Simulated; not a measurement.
A set of 12 reactions (atomization), with CCSD(T)/CBS values in kJ/mol:

```tsv
reaction	ΔE
`N[Si]([O])(Cl)Cl`• → 2 Cl• + 2 H• + N• + O• + Si•	2397.8
`CS[SiH2]O[SiH3]` → C• + 8 H• + O• + S• + 2 Si•	4509.1
`C[BH-](C)[OH2+]` → B• + 2 C• + 9 H• + O•	4741.7
`C[O][Ga]([O]C)[O]C` → 3 C• + Ga• + 9 H• + 3 O•	6026.1
`BN/C=N/C=C` → B• + 3 C• + 7 H• + 2 N•	5269.1
`CB[BH][AlH][NH2]` → Al• + 2 B• + C• + 8 H• + N•	4491.2
`N=[CH][AlH][F]` → Al• + C• + F• + 3 H• + N•	2553.7
`C=C/N=C/O[SiH3]` → 3 C• + 7 H• + N• + O• + Si•	5134.2
`C[Si](C)(F)I` → 2 C• + F• + 6 H• + I• + Si•	4130.9
`[SiH3][CH]1[CH2][SnH2]1` → 2 C• + 8 H• + Si• + Sn•	3858.9
`C=C(S)C[SeH]` → 3 C• + 6 H• + S• + Se•	4023.8
`Oc1ccsc1` → 4 C• + 4 H• + O• + S•	4441.1
```

Gas-phase electronic energies from the program, PBE0-D4/def2-TZVP geometries. CCSD(T)/CBS adds triple-zeta CCSD(T) − MP2 to the extrapolated MP2 energy (def2 sets, frozen cores). Small cases extrapolate CCSD(T) itself. Double bonds are as drawn, so ΔE can hold a change between cis and trans. Functionals use def2-TZVPP. B3LYP here is the variant with VWN-RPA as its local correlation; programs differ in this. No spin–orbit coupling; open shells (•) take unrestricted orbitals. Spin–orbit coupling would lower the free atoms: a little for Al, B, C, Cl, F, O, S, Si; clearly for Ga, Se; strongly for I, Sn. def2 core potentials past Kr. Bonds to Ga, I, Se, Sn are less sure, by a few kJ/mol each and by 10 to 20 or more in all where they break to atoms, as the def2 sets lack core-valence functions. Scalar relativity is left out up to krypton. One conformer a species, not always the lowest. Close contacts that the SMILES don't draw, and that count in the energies: H···B 1.32 Å in `CB[BH][AlH][NH2]`.

Problem. Give the mean, mean absolute and largest difference (level minus CCSD(T)/CBS, kJ/mol) for: B3LYP-D4, ωB97M-V, B2PLYP, PBE, r2SCAN, PBE0, B3LYP, HF/def2-TZVPP, CCSD(T)/def2-TZVPP, HF/def2-QZVPP, MP2/def2-QZVPP, SCS-MP2/def2-QZVPP, HF/CBS(def2), CCSD/CBS(def2). (Best estimate.)

Solution. The calculation gave: 
```
             level     mean  mean absolute  largest
          B3LYP-D4      2.5           20.6     69.3
           ωB97M-V     12.6           20.7     52.1
            B2PLYP    -45.2           45.2    -78.7
               PBE     66.7           78.2    186.1
            r2SCAN     10.8           22.6     49.2
              PBE0    -11.9           36.6    -84.7
             B3LYP    -38.4           43.5    -90.6
     HF/def2-TZVPP  -1186.8         1186.8  -1749.0
CCSD(T)/def2-TZVPP   -114.0          114.0   -141.0
     HF/def2-QZVPP  -1180.2         1180.2  -1740.1
    MP2/def2-QZVPP     25.3           36.5    108.7
SCS-MP2/def2-QZVPP     12.5           18.2     39.7
      HF/CBS(def2)  -1179.2         1179.2  -1738.7
    CCSD/CBS(def2)    -69.3           69.3   -103.6
```

The largest T1 diagnostic in the set is 0.024, for `N[Si]([O])(Cl)Cl`• (customary mark 0.045).

CCSD(T)/CBS is a level of theory with its own doubt, and the functionals carry their triple-zeta basis error, so these figures describe this set and don't rank the functionals.

Wall-clock times of runs on species here (7 to 16 atoms): PBE0-D4/def2-TZVPP single point (12 runs), 2.5 to 7.5 s each on 2 to 4 threads, plus one NVIDIA H100 GPU for one of the runs; B97M-V/def2-TZVPP single point (6 runs), 6 to 11 s each on 2 to 4 threads, plus one NVIDIA H100 GPU for one of the runs; wB97M-V/def2-TZVPP single point (12 runs), 9 to 28 s each on 2 to 4 threads, plus one NVIDIA H100 GPU for one of the runs; MP2/def2-QZVPP single point (11 runs), 5.5 to 46 s each on 2 to 4 threads, plus one NVIDIA H100 GPU for 2 of the runs; PBE0-D4/def2-TZVP relaxation (12 runs), 13 s to 3.6 min each on 2 to 4 threads, plus one NVIDIA H100 GPU for 2 of the runs; CCSD(T)/def2-TZVPP single point (12 runs), 8.5 s to 16 min each on 2 to 4 threads, plus one NVIDIA H100 GPU for 3 of the runs. They ran on various AMD EPYC, Arm Neoverse and Intel Xeon processors (where recorded). Some hosts and some GPUs were shared with other jobs. The program was a development build.
